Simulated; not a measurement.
All-electron atom: Rn63+ in [Ar] 3d5.

Method: Dirac Kohn-Sham, PBE, spin-unpolarised, spherical densities, finite nucleus; open shells fill j = l - 1/2 first; Fermi nuclear charge, rms radius 5.6915 fm; computed with a radial shooting solver on a logarithmic mesh with Libxc functionals.

Energy parts (eV):
| part | energy |
|---|---|
| total | -533982.54 |
| kinetic | 649339.92 |
| electron-nucleus | -1245337.94 |
| Hartree | 68958.66 |
| exchange-correlation | -6943.18 |

Orbitals (lengths in bohr, moments of r in powers of bohr; r(90%) holds 90 % of the orbital's charge):
orbital	occ.	eigenvalue (eV)	r(90%)	<r^2>	<1/r>	<r>
1s1/2	2	-102883.3	0.0277	0.0003153	109.2	0.01504
2s1/2	2	-22311.87	0.0979	0.004648	27.38	0.06222
2p1/2	2	-21677.67	0.0852	0.003240	27.31	0.05076
2p3/2	4	-18899.54	0.0974	0.004384	21.19	0.06004
3s1/2	2	-8383.469	0.229	0.02795	10.49	0.1561
3p1/2	2	-8121.048	0.220	0.02499	10.40	0.1463
3p3/2	4	-7426.045	0.240	0.03008	8.770	0.1611
3d3/2	4	-7039.804	0.212	0.02218	8.638	0.1382
3d5/2	1	-6887.876	0.218	0.02351	8.287	0.1427

The highest occupied level is 3d5/2 at -6887.9 eV. For comparison, the ionisation energy in NIST's Atomic Spectra Database is 6964 eV (theoretical). In exact Kohn-Sham theory the highest level is minus the ionisation energy, but local and semilocal functionals leave it too shallow, through self-interaction and a potential that decays too fast; potentials with the right tail come closer.

Beside tabulated values, note that spin-unpolarised runs miss the spin-polarisation part of the exchange energy of open shells.

The run behind this took 0.06 s of wall time on one thread (processor not recorded).
